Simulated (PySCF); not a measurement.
Magnetic shielding above rings: a mixed set.

Probes without a nucleus sit at each ring's centroid and 1 Å off its mean plane on both sides; NICS is minus the shielding there, NICSzz its component along the normal. Level: GIAO PBE0/pcSseg-1 (PySCF, non-relativistic, gas phase) on the GFN2-xTB geometries, one conformer each. Atom numbers follow the mapped SMILES.

Problem. Order these rings by mean NICS(1)zz, lowest (most negative) first (ppm).
A. ring C4–C6–C7–C8–C10 in `[CH3:1][CH2:2][O:3][C@@:4]1([F:5])[CH2:6][CH2:7][C@@H:8]([F:9])[CH2:10]1`
B. ring C6–C7–C8–C9–S10 in `[SiH3:1][O:2][SiH2:3][O:4][CH2:5][c:6]1[cH:7][cH:8][cH:9][s:10]1`
C. ring C6–C7–C8–C9–O10 in `[OH:1][SiH2:2][S:3][CH2:4][SiH2:5][c:6]1[cH:7][cH:8][cH:9][o:10]1`
D. ring C4–C5–C6–C7–O8 in `[OH:1][Si@@H:2]([CH2:3][c:4]1[cH:5][cH:6][cH:7][o:8]1)[SiH2:9][SH:10]`
E. ring C4–C5–S6–C7–C8 in `[SiH3:1][O:2][CH2:3][c:4]1[cH:5][s:6][cH:7][c:8]1[O:9][SiH3:10]`
F. ring C2–C4–C5–C7–C8–C9–O10 in `[CH3:1][C@@:2]1([F:3])[CH2:4][C@H:5]([F:6])[CH2:7][CH2:8][CH2:9][O:10]1`
G. ring C6–C7–C8 in `[CH3:1][C:2]1([CH3:3])[CH:4]=[CH:5][C@@H:6]2[CH2:7][C@H:8]12`

Solution. C (-29.0), B (-26.7), D (-24.9), E (-23.6), G (-21.9), A (-1.2), F (3.1).

| SMILES | ring | NICS(0) | NICS(1) | NICS(1)zz | HOMA | rms pucker (Å) | ring atoms with four or more neighbours |
| --- | --- | --- | --- | --- | --- | --- | --- |
| O[SiH2]SC[SiH2]c1ccco1 | 5-membered ring with O; formal bonds all aromatic | -12.3 | -11.2 | -29.0 | 0.47 | 0.00 | 0 |
| [SiH3]O[SiH2]OCc1cccs1 | 5-membered ring with S; formal bonds all aromatic | -12.3 | -11.2 | -26.7 | 0.79 | 0.00 | 0 |
| O[Si@@H](Cc1ccco1)[SiH2]S | 5-membered ring with O; formal bonds all aromatic | -11.7 | -10.0 | -24.9 | 0.38 | 0.00 | 0 |
| [SiH3]OCc1cscc1O[SiH3] | 5-membered ring with S; formal bonds all aromatic | -13.5 | -10.7 | -23.6 | 0.74 | 0.00 | 0 |
| CC1(C)C=C[C@@H]2C[C@@H]21 | 3-membered carbocycle; formal bonds all single | -42.4 | -8.5 | -21.9 | – | 0.00 | 3 |
| CCO[C@@]1(F)CC[C@@H](F)C1 | 5-membered carbocycle; formal bonds all single | -3.0 | -2.9 | -1.2 | – | 0.17 | 5 |
| C[C@@]1(F)C[C@H](F)CCCO1 | 7-membered ring with O; formal bonds all single | -3.7 | -2.9 | 3.1 | – | 0.32 | 6 |

NICS(0) gives another order. The isotropic NICS(1) gives another order. Over the 4 rings with a HOMA value its correlation coefficient with NICS(1)zz is 0.25. HOMA uses Krygowski's 1993 parameters; it is left out where a ring has a four-coordinate atom, a triple bond, no multiple bond or a kind of bond without parameters. NICS(1) and NICS(1)zz are means over the two faces.

Run times: 7 timed runs behind this (PBE0/pcSseg-1 NMR shielding; inputs of 20 to 22 atoms) took 25 s to 1.8 min of wall time each (median 86 s), on one thread of various Arm Neoverse and Intel Xeon processors. The hosts were shared with other jobs.
